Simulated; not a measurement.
Reactions of BClH$_{6}$Si$_{2}$ (`[SiH3][SiH2]BCl`).

Calculated with an electronic-structure code (gas phase, PBE0-D4/def2-TZVP geometries, no zero-point term in ΔE). CCSD(T)/CBS is the MP2 limit (def2-TZVPP, def2-QZVPP) plus CCSD(T) − MP2 in def2-TZVPP, frozen cores. This one scheme is used for every species, atoms too. Functionals use def2-TZVPP. No spin–orbit coupling; open shells (•) take unrestricted orbitals. Spin–orbit coupling would lower the free atoms: a little for B, Cl, Si. def2 core potentials past Kr. Bonds to As, I, Se, Sn are less sure, by a few kJ/mol each and by 10 to 20 or more in all where they break to atoms, as the def2 sets lack core-valence functions. Scalar relativity is left out up to krypton. Each species was taken in one conformer, which may not be the lowest.

```
                                                            reaction  MP2/CBS(def2) (kJ/mol)  r2SCAN-D4 (kJ/mol)  CCSD(T)/CBS(def2) (kJ/mol)
 `[SiH3][SiH2]BCl` + `C=C[SiH2]O` → `C=C[SiH2]O[SiH3]` + `[SiH3]BCl`                    -102                 -86                         -96
                         `[SiH3][SiH2]BCl` → B• + Cl• + 6 H• + 2 Si•                    2999                3026                        3003
`[SiH3][SiH2]BCl` + `[NH2][SnH3]` → `[SiH3][NH][SnH3]` + `[SiH3]BCl`                     -56                 -38                         -49
              `[SiH3][SiH2]BCl` + H₂Se → `[SiH3][SiH2][SeH]` + `BCl`                     -84                 -68                         -75
                     `[SiH3][SiH2]BCl` + CH₃NH₂ → `CNBCl` + disilane                    -167                -163                        -161
 `[SiH3][SiH2]BCl` + `[SiH3]OCS` → `[SiH3]OC([SiH3])S` + `[SiH3]BCl`                       8                  21                          14
      `[SiH3][SiH2]BCl` + `CO[AsH2]` → `CO[AsH][SiH3]` + `[SiH3]BCl`                     -11                  -2                          -7
                    `[SiH3][SiH2]BCl` + H–F → `FB[SiH2][SiH3]` + HCl                     -27                 -40                         -34
                    `[SiH3][SiH2]BCl` + HI → `[SiH3][SiH2]I` + `BCl`                    -115                 -92                        -101
             `[SiH3][SiH2]BCl` + `OBCl` → `[SiH3][SiH2]OBCl` + `BCl`                     -91                 -78                         -86
```

Largest T1 diagnostic: 0.015, for `FB[SiH2][SiH3]`.

Wall times of runs on species here (2 to 13 atoms): PBE0-D4/def2-TZVPP single point (23 runs), 0.15 to 8 s each on 2 to 4 threads; CCSD(T)/def2-QZVPP single point (7 runs), 0.75 s to 4.8 min each on 2 threads, plus one NVIDIA H100 GPU for one of the runs; PBE0-D4/def2-TZVP relaxation (23 runs), 0.65 s to 2.6 min each on 2 to 4 threads; PBE0-D4/def2-TZVP vibrational analysis (21 runs), 1.2 s to 13 min each on 2 to 4 threads. They ran on various AMD EPYC, Arm Neoverse and Intel Xeon processors (where recorded). Some hosts and some GPUs were shared with other jobs. The program was a development build.
